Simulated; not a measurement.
Results of a calculation; reference values are marked as such.
Q: All-electron atom: the nobelium ion No3+ in [Xe] 4f14 5d10 5f13 6p6 7s2 (not the ground configuration). Level of theory: Dirac Kohn-Sham, exchange-only PBE, spin-unpolarised, spherical densities, finite nucleus; open shells fill j = l - 1/2 first; Fermi nuclear charge, rms radius 5.9 fm (estimated from 0.836 A^(1/3) + 0.57 fm) (a radial shooting solver on a logarithmic mesh with Libxc functionals).

Spin-orbit splittings of the eigenvalues, e(l+1/2) - e(l-1/2), with zeta = 2 splitting/(2l+1) and mean radii in bohr:

shell  occ.  splitting (eV)  zeta (eV)  <r> j=l-1/2  <r> j=l+1/2
2p        6            6486       4324      0.03804      0.04974
3p        6            1534       1023       0.1169       0.1377
3d       10           290.1      116.0       0.1180       0.1240
4p        6           420.2      280.1       0.2666       0.3060
4d       10               ?          ?       0.2991       0.3103
4f       14           20.71      5.919       0.2921       0.2974
5p        6           110.7      73.83       0.5610       0.6433
5d       10           16.31      6.525       0.6989       0.7263
5f       13           2.589     0.7397       0.9609       0.9866
6p        6           19.22      12.82        1.288        1.520
6d        0           1.587     0.6349        2.030        2.124
6f        0         0.07723    0.02207        4.314        4.359
7p        0           3.145      2.096        3.121        3.571

Estimate the 4d splitting.

A: 73.70 eV (zeta = 29.48 eV).

Cost: the run behind this took 0.28 s on one thread (processor not recorded).
